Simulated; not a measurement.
PBE-D3(BJ) against PBE0-D3(BJ) for MoH5, multiplicity 2. Each level is taken at its own relaxed geometries (where no basis is named, def2-TZVP with def2 ECPs; DFT functionals carry a dispersion term only where D3 is named).

The structure compared is the lowest at PBE0-D3(BJ) among those that both levels reach and that pass the checks made (modes over 15 cm⁻¹, clear bonding, no singlet with degenerate open orbitals and, where defined, T1 under 0.022 for singlets or 0.03 for open shells and <S²> within 0.1 of the pure value). Its geometry at PBE0-D3(BJ):

```xyz
6

Mo    -0.2693     0.0000     0.0000
H      0.5837     0.0000     1.4273
H      0.5837     0.0000    -1.4273
H      1.3704     0.0000     0.0000
H     -1.1343     1.4578     0.0000
H     -1.1343    -1.4578     0.0000
```
Charge 0, spin multiplicity 2.

```
quantity                               PBE-D3(BJ)  PBE0-D3(BJ)  PBE-D3(BJ) − PBE0-D3(BJ)
-------------------------------------  ----------  -----------  ------------------------
mean Mo–H bond (Å)                          1.682        1.671                    +0.011
highest mode (cm⁻¹)                          1995         2070                       -75
harmonic zero-point energy (kcal/mol)       20.21        20.59                     -0.38
```

The ab initio and DFT runs are unrestricted. Only some starts were tried; other isomers or loose complexes may lie lower. Modes are matched by rank, not by symmetry. CCSD(T) was run as well, but none of its ends passes the checks.

PBE0-D3(BJ) is itself an approximate functional, so these are differences between two approximations. Differences are taken before rounding.
Like structures have the same bonds, angles within 12° and torsions within 30°; open shells and d-metal species must also agree within 0.045 Å and 12 % in the top mode, and such a diatomic may not be both longer by over 0.015 Å and stiffer by over 3 % at one level, to screen out the grossest mismatches of electronic state.
Spin–orbit coupling is left out, which matters for heavy atoms. The multiplicity was held at 2; other spin states were not compared, and one may lie lower.
Bonds are judged by distance (1.2 times the sum of covalent radii, 1.32 for bridging hydrogen, 1.5 where pieces are held stiffly; atoms across a flat four-ring of two O, N, S or halogen bridges, and doubly bridged s-block atoms, are not joined).
